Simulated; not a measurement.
Wavefunction ladder for `CC[Si](O)(F)F`

```xyz
12

C    -1.300    0.307    0.894
C    -0.105   -0.619    0.661
Si    1.076   -0.007   -0.607
O     0.320    0.151   -2.033
F     2.321   -0.985   -0.752
F     1.709    1.390   -0.180
H    -1.968   -0.099    1.656
H    -1.880    0.442   -0.021
H    -0.978    1.295    1.229
H     0.455   -0.770    1.590
H    -0.443   -1.613    0.348
H     0.793    0.508   -2.785
```

Total charge 0; spin multiplicity 1. The geometry is a stationary point of PBE0-D4/def2-TZVP. It is one conformer, not always the lowest. Frozen core, restricted reference. CBS rows extrapolate triple and quadruple zeta; past MP2 they add the triple-zeta difference.

```tsv
basis	HF (Eh)	MP2 corr.	CCSD corr.	(T)	CCSD(T) total
def2-SVP	-641.73261	-0.93303	-0.97446	-0.01992	-642.72699
def2-TZVPP	-642.29490	-1.20362	-1.23430	-0.04045	-643.56965
def2-QZVPP	-642.32159	-1.30441	–	–	–
CBS(def2)	-642.32526	-1.37906	-1.40974	as TZ	-643.77545
```

Wall-clock times of runs on this molecule (12 atoms): PBE0-D4/def2-SVP single point, 1.2 s; PBE0-D4/def2-QZVPP single point, 9 s; PBE0-D4/def2-TZVP relaxation, 30 s; CCSD(T)/def2-TZVPP single point, 6 min. They ran on 4 threads of Arm Neoverse V2. The hosts were shared, and the program was a development build.
